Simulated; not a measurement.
The numbers below are computed, except where a source is named.
Bh3+, 104 electrons, occupied as [Rn] 5f14 6d4.

Code: a radial shooting solver on a logarithmic mesh with Libxc functionals. Model: Dirac Kohn-Sham, BP86, spin-unpolarised, spherical densities, point nucleus; open shells fill j = l - 1/2 first.

Energy parts (hartree):
part                        energy
total                  -41887.1895
kinetic                 57890.5584
electron-nucleus      -114177.2469
Hartree                 15044.8586
exchange-correlation     -645.3596

Orbitals (lengths in bohr, moments of r in powers of bohr; r(max) is where P^2 peaks; r(90%) holds 90 % of the orbital's charge):
orbital  occ.  eigenvalue (hartree)   <1/r>    r(max)  r(90%)       <r^4>
1s1/2       2             -6255.095   169.8  0.005883  0.0201   8.182e-08
2s1/2       2             -1243.939   44.62   0.03760  0.0703  0.00001016
2p1/2       2             -1203.532   44.30   0.02535  0.0599   5.508e-06
2p3/2       4             -893.9912   27.22   0.03652  0.0767  0.00001446
3s1/2       2             -329.2908   15.75    0.1077   0.171   0.0003645
3p1/2       2             -311.2724   15.57   0.09868   0.164   0.0003007
3p3/2       4             -237.1811   11.02    0.1204   0.195   0.0006035
3d3/2       4             -211.1202   10.92   0.09142   0.173   0.0003670
3d5/2       6             -197.8100   10.19   0.09686   0.181   0.0004403
4s1/2       2             -92.08128   6.704    0.2386   0.356    0.006941
4p1/2       2             -83.69184   6.564    0.2337   0.355    0.006827
4p3/2       4             -62.98024   5.014    0.2740   0.412     0.01250
4d3/2       4             -50.48877   4.845    0.2601   0.411     0.01208
4d5/2       6             -47.00392   4.584    0.2707   0.426     0.01404
4f5/2       6             -30.56858   4.362    0.2230   0.412     0.01204
4f7/2       8             -29.56414   4.264    0.2275   0.419     0.01292
5s1/2       2             -23.34251   3.070    0.4791   0.698      0.1055
5p1/2       2             -19.76195   2.946    0.4865   0.721      0.1187
5p3/2       4             -14.06810   2.346    0.5641   0.839      0.2191
5d3/2       4              -9.01585   2.134    0.5883   0.917      0.3090
5d5/2       6              -8.19517   2.026    0.6112   0.956      0.3653
6s1/2       2              -4.60428   1.314    0.9752    1.49       2.161
6p1/2       2              -3.43402   1.190     1.039    1.64       3.139
5f5/2       6              -2.41111   1.596    0.6806    1.26       1.136
6p3/2       4              -2.40715  0.9345     1.245    2.00       6.907
5f7/2       8              -2.26097   1.552    0.6947    1.30       1.278
6d3/2       4              -1.16256  0.6851     1.562    2.76       24.50
6d5/2       0              -1.08540  0.6451     1.650    2.90       30.21

The highest occupied level is 6d3/2 at -31.635 eV. For comparison, the ionisation energy in NIST's Atomic Spectra Database is 37.3 eV (semi-empirical). In exact Kohn-Sham theory the highest level is minus the ionisation energy, but local and semilocal functionals leave it too shallow, through self-interaction and a potential that decays too fast; potentials with the right tail come closer.

Beside tabulated values, note that spin-unpolarised runs miss the spin-polarisation part of the exchange energy of open shells.

The run behind this took 0.26 s of wall time on one thread (processor not recorded).
